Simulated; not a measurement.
Input:

Input:
```yaml
crystal:
  periodic: [false, false, false]
  atoms:
    - {symbol: Y, position_ang: [0.81365442, -0.01054035, -0.00182039]}
    - {symbol: I, position_ang: [-0.27710271, 2.00525149, -1.63780038]}
    - {symbol: I, position_ang: [-0.32162412, -1.99749539, 1.63913991]}
basis:
  gaussian:
    orbitals: def2-TZVPP
magnetization: {spin_polarized: true, initial_magnetization: 1}
correlation: {method: ccsd_t, electrons: outside_noble_gas}
```

**Question.** Which total energy does the run end on?

**Answer.** -631.72884 Eh (CCSD(T)/def2-TZVPP). The basis has 156 functions.

The spin state was set by rule; other spins were not relaxed.
